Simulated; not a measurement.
Reactions of CH₃FO (`OCF`).

Computed with an electronic-structure code on PBE0-D4/def2-TZVP structures; ΔE is electronic, products minus reactants. CBS: MP2 limit from def2 TZ/QZ plus the TZ coupled-cluster correction, frozen cores. This one scheme is used for every species. DFT in def2-TZVPP. B3LYP here is the variant with VWN-RPA as its local correlation; programs differ in this. No spin–orbit coupling; open shells (•) take unrestricted orbitals. def2 core potentials past Kr. For Sn outer-core shells are correlated without core-valence functions, which leaves a few kJ/mol of doubt a bond. One conformer a species, not always the lowest.

```json
{"reaction": "`OCF` + `[SiH3]`• → `[O]CF`• + SiH₄", "CCSD(T)/CBS(def2) (kJ/mol)": "70"}
{"reaction": "`OCF` + `[OH][SnH3]` → `FC[O][SnH3]` + H₂O", "CCSD(T)/CBS(def2) (kJ/mol)": "-13"}
{"reaction": "`OCF` + `BO` → `BOCO` + H–F", "CCSD(T)/CBS(def2) (kJ/mol)": "1"}
{"reaction": "`OCF` + `NBO` → `OBNCO` + H–F", "CCSD(T)/CBS(def2) (kJ/mol)": "-2"}
{"reaction": "`OCF` + `OBF` → `FBOCF` + H₂O", "CCSD(T)/CBS(def2) (kJ/mol)": "?"}
```

Q: Fill in the missing values. (Estimate.)

A: the program gave: `OCF` + `OBF` → `FBOCF` + H₂O: +9.6 kJ/mol.

Largest T1 diagnostic: 0.021, for `[O]CF`•.

Wall-clock times of runs on species here (2 to 11 atoms): PBE0-D4/def2-TZVPP single point (14 runs), 0.15 to 4.8 s each; PBE0-D4/def2-TZVP vibrational analysis (13 runs), 0.8 s to 2.9 min each. They ran on 2 to 4 threads of various AMD EPYC, Arm Neoverse and Intel Xeon processors (where recorded). Some hosts were shared, so the times are rough. The program was a development build.
